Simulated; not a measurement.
Values are calculated unless marked as measured or tabulated.
Al, configuration [Ne] 3s2 3p1.

Level of theory: non-relativistic Kohn-Sham, LDA (Slater exchange, Perdew-Wang correlation), spin-polarised, spherical densities, point nucleus; open shells are filled with parallel spins first (a radial shooting solver on a logarithmic mesh with Libxc functionals).

Energy parts (eV):
part                      energy
total                  -6566.559
kinetic                 6548.935
electron-nucleus      -15707.534
Hartree                 3066.809
exchange-correlation    -474.770

Orbitals (lengths in bohr, moments of r in powers of bohr; <r^-3> diverges for s and p1/2):
[
 {"orbital": "1s up", "occ.": "1", "eigenvalue (eV)": "-1500.812", "<r^2>": "0.01969", "<r^-3>": "-"},
 {"orbital": "1s down", "occ.": "1", "eigenvalue (eV)": "-1500.757", "<r^2>": "0.01969", "<r^-3>": "-"},
 {"orbital": "2s up", "occ.": "1", "eigenvalue (eV)": "-107.0200", "<r^2>": "0.4779", "<r^-3>": "-"},
 {"orbital": "2s down", "occ.": "1", "eigenvalue (eV)": "-106.9524", "<r^2>": "0.4775", "<r^-3>": "-"},
 {"orbital": "2p up", "occ.": "3", "eigenvalue (eV)": "-69.7275", "<r^2>": "0.4665", "<r^-3>": "35.50"},
 {"orbital": "2p down", "occ.": "3", "eigenvalue (eV)": "-69.6410", "<r^2>": "0.4657", "<r^-3>": "35.51"},
 {"orbital": "3s up", "occ.": "1", "eigenvalue (eV)": "-8.0561", "<r^2>": "7.523", "<r^-3>": "-"},
 {"orbital": "3s down", "occ.": "1", "eigenvalue (eV)": "-7.4087", "<r^2>": "7.592", "<r^-3>": "-"},
 {"orbital": "3p up", "occ.": "1", "eigenvalue (eV)": "-3.0210", "<r^2>": "13.80", "<r^-3>": "1.414"},
 {"orbital": "3p down", "occ.": "0", "eigenvalue (eV)": "-2.4284", "<r^2>": "14.94", "<r^-3>": "1.352"},
 {"orbital": "4s up", "occ.": "0", "eigenvalue (eV)": "-0.3503", "<r^2>": "98.53", "<r^-3>": "-"},
 {"orbital": "4s down", "occ.": "0", "eigenvalue (eV)": "-0.2396", "<r^2>": "122.7", "<r^-3>": "-"}
]

The highest occupied level is 3p up at -3.021 eV. The spin density at the nucleus is -0.04810 e/bohr^3 (1s -0.02638, 2s -0.00039, 3s -0.02132), a Fermi contact field of -2.52 T. For comparison, the ionisation energy in NIST's Atomic Spectra Database is 5.986 eV (measured). In exact Kohn-Sham theory the highest level is minus the ionisation energy, but local and semilocal functionals leave it too shallow, through self-interaction and a potential that decays too fast; potentials with the right tail come closer. Spin moment in Bohr magnetons: 1. Summed over all electrons, <r^2> = 32.70 bohr^2, which gives a Langevin (diamagnetic) susceptibility term of -25.9 x 10^-6 cm^3/mol. The density falls to 0.001 e/bohr^3 at r = 4.55 bohr.

Run time: the run behind this needed 0.13 s of wall time on one thread (processor not recorded).
